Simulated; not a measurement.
Program: an electronic-structure code.

Input:

```yaml
crystal:
  periodic: [false, false, false]
  atoms:
    - { symbol: "N", position_ang: [-2.671803, -0.450423, 0.074831] }
    - { symbol: C, position_ang: [-1.576784, 0.441849, 0.404512] }
    - { symbol: Si, position_ang: [0.074123, -0.371309, -0.088252] }
    - { symbol: S, position_ang: [0.079499, -2.229649, 1.186313] }
    - { symbol: "N", position_ang: [1.485032, 0.638242, 0.221183] }
    - { symbol: Al, position_ang: [2.738778, 1.186165, -0.947343] }
    - { symbol: H, position_ang: [-2.64117, -1.366932, 0.477848] }
    - { symbol: H, position_ang: [-3.588513, -0.048547, 0.057732] }
    - { symbol: H, position_ang: [-1.659714, 1.345716, -0.196276] }
    - { symbol: H, position_ang: [-1.53919, 0.764834, 1.450969] }
    - { symbol: H, position_ang: [0.119566, -0.753363, -1.520748] }
    - { symbol: H, position_ang: [1.056555, -2.949349, 0.568242] }
    - { symbol: H, position_ang: [1.608819, 0.910849, 1.184256] }
    - { symbol: H, position_ang: [3.913471, 2.096504, -0.383343] }
    - { symbol: H, position_ang: [2.579631, 0.734713, -2.460424] }
basis:
  gaussian: { orbitals: "6-31G" }
hamiltonian:
  xc: { name: BHLYP }
neb:
  order_check: false
  images: 5
  f_tol: 0.05
  max_iterations: 8
  initial_path: idpp
  final_atoms:
    - { symbol: "N", position_ang: [-2.48581896, -0.6841387, 0.60059301] }
    - { symbol: C, position_ang: [-1.70489329, 0.53099812, 0.45332834] }
    - { symbol: Si, position_ang: [-0.20046555, 0.11606705, -0.63712561] }
    - { symbol: S, position_ang: [0.98148342, -1.52085406, 0.50135926] }
    - { symbol: "N", position_ang: [1.17185442, 1.18230901, -0.6641271] }
    - { symbol: Al, position_ang: [2.76902534, 0.38350577, -0.14081733] }
    - { symbol: H, position_ang: [-2.06708232, -1.41602102, 1.14136126] }
    - { symbol: H, position_ang: [-3.46765311, -0.576162, 0.76040379] }
    - { symbol: H, position_ang: [-2.30317501, 1.27306776, -0.07313549] }
    - { symbol: H, position_ang: [-1.38107578, 0.9928594, 1.38913148] }
    - { symbol: H, position_ang: [-0.64379361, -0.51617473, -1.91023757] }
    - { symbol: H, position_ang: [1.12908402, -2.48942119, -0.44057136] }
    - { symbol: H, position_ang: [1.07843351, 2.1533729, -0.90281525] }
    - { symbol: H, position_ang: [3.47573336, 0.93515767, 1.17960403] }
    - { symbol: H, position_ang: [3.62664357, -0.41526598, -1.22745147] }
  spring: -5.0
```

Launched with:

```bash
$ dft run input.yaml --threads 1 --pin off --max-ram 2048MiB --backend cpu --events-out ev --progress --plain --runs-dir out
```

Problem. What does the program answer?

Solution. The program refused the input.

```
Error: invalid value for `neb.spring`: must be finite and > 0; got -5 eV/Å²
```

Time and hardware: the BHLYP/6-31G path search behind this (15 atoms in its input) lasted 0.03 s of wall time on one thread of Arm Neoverse V1. The host was shared with other jobs. The program was a development build.
